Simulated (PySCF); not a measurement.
Job file and geometry (Å, from GFN2-xTB) of an NMR shielding run on `C1C(/C=C(\Cl)BBr)CC1`, C6H9BBrCl, GIAO PBE0/pcSseg-1 NMR shielding, non-relativistic, gas phase in PySCF; density fitting, a coarse starting grid and PySCF grid level 2 are the driver's defaults:

```
$ OMP_NUM_THREADS=1 python probes_run.py task.json out

{"job": {"kind": "nmr", "xc": "PBE0", "basis": "pcSseg-1"}, "charge": 0, "multiplicity": 1}
Cl     1.855652    -2.047552    -1.780176
C      2.035389    -0.645135    -0.739272
B      3.479102    -0.234923    -0.404346
Br     3.789541     1.254621     0.667733
C      0.924015    -0.022336    -0.305616
C     -0.478589    -0.365807    -0.600683
C     -1.435224    -0.406630     0.614760
C     -2.415732     0.510667    -0.127263
C     -1.336542     0.786466    -1.181640
H      4.402560    -0.831116    -0.803737
H      1.055478     0.843098     0.334540
H     -0.541422    -1.268769    -1.206598
H     -1.003306     0.056926     1.499456
H     -1.803818    -1.395361     0.876361
H     -3.273781    -0.023686    -0.528927
H     -2.768240     1.376670     0.427874
H     -0.862208     1.758691    -1.063343
H     -1.631636     0.660494    -2.220298
```

Question: Write the output of this run.

Answer: 
```
coarse grid: 72160 points
cycle   1  E = -3292.1161210388  dE = -3.113e-03  |g| = 7.563e-01  |ddm| = 4.073e+00
cycle   2  E = -3292.1148452979  dE =  1.276e-03  |g| = 5.050e-01  |ddm| = 7.079e-01
cycle   3  E = -3292.1455373135  dE = -3.069e-02  |g| = 2.045e-01  |ddm| = 5.573e-01
cycle   4  E = -3292.1550944842  dE = -9.557e-03  |g| = 7.013e-02  |ddm| = 2.435e-01
cycle   5  E = -3292.1561796888  dE = -1.085e-03  |g| = 1.543e-02  |ddm| = 7.151e-02
cycle   6  E = -3292.1562381151  dE = -5.843e-05  |g| = 3.358e-03  |ddm| = 1.536e-02
cycle   7  E = -3292.1562405063  dE = -2.391e-06  |g| = 9.770e-04  |ddm| = 4.150e-03
final grid: 151624 points
cycle   8  E = -3292.1562853563  dE =  1.347e-07  |g| = 1.380e-03  |ddm| = 3.754e-03
cycle   9  E = -3292.1562847884  dE =  5.679e-07  |g| = 2.032e-03  |ddm| = 4.058e-03
cycle  10  E = -3292.1562858352  dE = -1.047e-06  |g| = 1.322e-04  |ddm| = 2.436e-03
cycle  11  E = -3292.1562858391  dE = -3.901e-09  |g| = 2.675e-05  |ddm| = 1.521e-04
cycle  12  E = -3292.1562858392  dE = -1.319e-10  |g| = 1.270e-05  |ddm| = 3.642e-05
converged SCF energy = -3292.1562858392

GIAO shielding tensors (ppm)
atom      isotropic    diamagn.    paramagn.     s11        s22        s33       span
  0 Cl     728.221    1147.571    -419.350    502.656    719.613    962.395    459.739
  1 C       38.616     252.231    -213.614    -56.258     62.168    109.940    166.198
  2 B       36.190     188.112    -151.922     -3.149      7.610    104.108    107.257
  3 Br    2181.268    3124.697    -943.429   1495.775   2195.456   2852.574   1356.799
  4 C       14.966     255.646    -240.680    -98.456     10.713    132.641    231.097
  5 C      151.361     247.658     -96.297    128.172    158.656    167.255     39.083
  6 C      160.427     247.650     -87.223    148.805    150.990    181.487     32.682
  7 C      169.355     252.194     -82.839    159.463    166.521    182.080     22.617
  8 C      160.334     249.598     -89.264    147.683    151.243    182.078     34.395
  9 H       24.781      27.284      -2.503     22.220     22.448     29.674      7.453
 10 H       23.840      32.988      -9.148     19.123     20.531     31.868     12.745
 11 H       27.628      31.915      -4.287     22.230     26.955     33.700     11.470
 12 H       29.678      31.089      -1.411     26.603     28.838     33.593      6.990
 13 H       29.386      30.393      -1.007     25.928     26.912     35.317      9.388
 14 H       29.561      29.652      -0.091     26.484     26.854     35.345      8.861
 15 H       29.727      29.419       0.308     25.757     27.046     36.377     10.620
 16 H       29.701      30.944      -1.243     26.643     28.956     33.502      6.859
 17 H       29.369      30.122      -0.754     25.812     27.071     35.224      9.412
```

Relativistic effects, spin–orbit coupling among them, are left out; they matter for Br and for the light atoms bonded to it.

Size and cost of the density-fitted run: 229 basis functions, 58 s wall time on 1 thread of an Arm Neoverse V2, shared host; peak memory 0.97 GiB.
